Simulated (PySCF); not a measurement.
C₆ coefficients of unlike pairs at PBE

Calculated with PySCF 2.14 from the dipole response of each species, C₆(A,B) = (3/π) ∫ α_A(iu) α_B(iu) du, in atomic units, from isotropic polarisabilities. For ions this is the dispersion term alone; charge-induced terms of lower order in 1/R come first.

```json
{"species": "Sn³⁺", "configuration": "[Kr] 4d10 5s1 (2S)", "basis": "aug-cc-pVTZ-PP with one added diffuse shell each of d, f type with ECP28MDF (6s5p5d3f)", "relativity": "core potential", "α (bohr³)": "8.665", "C₆ (like pair)": "28.87"}
{"species": "Ag³⁺", "configuration": "[Kr] 4d8 (3F)", "basis": "def2-TZVPPD with the def2 core potential (28 electrons) (6s4p3d2f1g)", "relativity": "core potential", "α (bohr³)": "3.513", "C₆ (like pair)": "15.17"}
{"species": "Cl³⁺", "configuration": "[Ne] 3s2 3p2 (3P)", "basis": "dyall-av3z (19s12p3d2f)", "relativity": "spin-free X2C", "α (bohr³)": "4.289", "C₆ (like pair)": "11.62"}
{"species": "At³⁺", "configuration": "[Xe] 4f14 5d10 6s2 6p2 (3P)", "basis": "aug-cc-pVQZ-PP with one added diffuse shell each of s, p, d, f, g type with ECP60MDF (8s8p6d4f3g)", "relativity": "core potential", "α (bohr³)": "11.24", "C₆ (like pair)": "75.73"}
```

Task: Estimate C₆ for At³⁺ with Cl³⁺.

Result: The integral gives 29.59. The combination rule 2 C_A C_B / (C_A α_B/α_A + C_B α_A/α_B) gives 29.65 and the geometric mean 29.66.

No spin-orbit coupling is included, so At³⁺, close to jj coupling, stand for model states.

The other pairs:

```json
{"pair": "Cl³⁺, Ag³⁺", "C₆": "12.47"}
{"pair": "Ag³⁺, Sn³⁺", "C₆": "18.80"}
{"pair": "At³⁺, Ag³⁺", "C₆": "32.27"}
{"pair": "Cl³⁺, Sn³⁺", "C₆": "18.02"}
{"pair": "At³⁺, Sn³⁺", "C₆": "46.11"}
```
